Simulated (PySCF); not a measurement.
AlH₅OP₂, SMILES [PH2][Al]([PH2])[OH]. Atoms are numbered in the order given.

```xyz
9

Al     0.3280    -0.1893    -0.1070
O      1.7730    -0.9099    -0.6610
H      2.4809    -1.3049    -0.1446
P     -0.1266     0.0543     2.1815
H      0.2723    -1.2858     2.4881
H     -1.5058    -0.2854     2.0138
P     -0.9807     0.7865    -1.7745
H     -2.2083     0.3701    -1.1688
H     -0.8789    -0.3666    -2.6143
```

Geometry: B3LYP-D3(BJ)/def2-SVP. The structure was generated by enumeration; whether it is a known compound was not checked. One conformer was computed; it need not be the lowest.

Calculation: M06-2X/def2-TZVP (PySCF).

ESP charges are fitted to the potential on shells at 1.4 to 2.0 van der Waals radii. Atomic charges (e):

| atom | Mulliken | ESP fit | meta-Löwdin | Löwdin | IAO |
|---|---|---|---|---|---|
| Al1 | 0.51 | … | 0.81 | -0.30 | 0.88 |
| O2 | -0.57 | … | -0.79 | -0.15 | -0.84 |
| H3 | 0.33 | … | 0.35 | 0.18 | 0.37 |
| P4 | -0.30 | -0.29 | -0.24 | 0.05 | -0.21 |
| H5 | 0.08 | 0.04 | 0.02 | 0.04 | 0.00 |
| H6 | 0.09 | 0.05 | 0.02 | 0.04 | 0.00 |
| P7 | -0.30 | -0.27 | -0.23 | 0.06 | -0.19 |
| H8 | 0.08 | 0.03 | 0.02 | 0.04 | -0.01 |
| H9 | 0.09 | 0.07 | 0.03 | 0.04 | 0.00 |

What belongs in the gaps? (Estimate from the structure and the level; the computed values follow.)


- Al1, ESP fit: 0.70
- O2, ESP fit: -0.75
- H3, ESP fit: 0.42
